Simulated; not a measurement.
System: 3-methylpyridine, C6H7N, net charge 0, singlet state. SMILES: Cc1cccnc1
Coordinates optimised at B3LYP-D3(BJ)/def2-TZVP:
```xyz
14

C     -2.3183     0.5908     0.0595
C     -0.8602     0.2316     0.0234
C      0.1377     1.1989     0.1252
C      1.4685     0.8144     0.0863
C      1.7676    -0.5362    -0.0543
N      0.8327    -1.4784    -0.1535
C     -0.4416    -1.0912    -0.1142
H     -2.5777     1.2718    -0.7543
H     -2.5793     1.0892     0.9959
H     -2.9442    -0.2967    -0.0336
H     -0.1282     2.2441     0.2340
H      2.2633     1.5446     0.1632
H      2.7983    -0.8727    -0.0885
H     -1.1827    -1.8810    -0.1973
```

Atomisation energy built up term by term with the program (kcal/mol; UHF references for open shells; valence terms freeze the core; atomic spin-orbit terms are left out). Basis-set limits of correlation are two-point, X^-3; Hartree-Fock from the larger set.

The Hartree-Fock reference is unstable (checked in the largest basis), which strains HF and MP2. 

| term | basis | kcal/mol |
|---|---|---|
| Hartree-Fock | cc-pVQZ | 1118.11 |
| CCSD correlation | CBS(cc-pVTZ,cc-pVQZ) | 379.70 |
| (T) | CBS(cc-pVTZ,cc-pVQZ) | 32.46 |
| core correlation | cc-pwCVTZ | 7.53 |
| scalar relativity (X2C) | cc-pVTZ-DK against cc-pVTZ | -1.22 |
| sum: De |  | 1536.6 |

(T) makes 2.1 % of the CCSD(T) atomisation energy; under 5 % is typical of single-reference molecules.
